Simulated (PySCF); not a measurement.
# Correlation energy of Rn²⁺ (radon, charge +2)

[Xe] 4f14 5d10 6s2 6p4, high-spin 3P determinant. Calculation: PySCF 2.14, in x2c-TZVPPall (11s7p6d3f, 83 functions); the spin-free X2C one-electron Hamiltonian (Gaussian nucleus). Frozen: [Xe] 4f14 5d10; 6 electrons correlated.

```csv
level,correlation energy (mhartree)
CCSD,-90.24
(T),-1.90
CCSD(T),-92.14
```

Diagnostics: T1 = 0.0051, D1 = 0.0141, largest double amplitude 0.041.

Spin-orbit coupling is strong in this species (close to jj coupling), so the high-spin LS determinant is a model state, not a physical level.

Cost of the coupled-cluster step: about 1.1 core-seconds, for 6 correlated electrons.

Spin-orbit coupling is strong in this species, so the high-spin LS determinant is a model state.
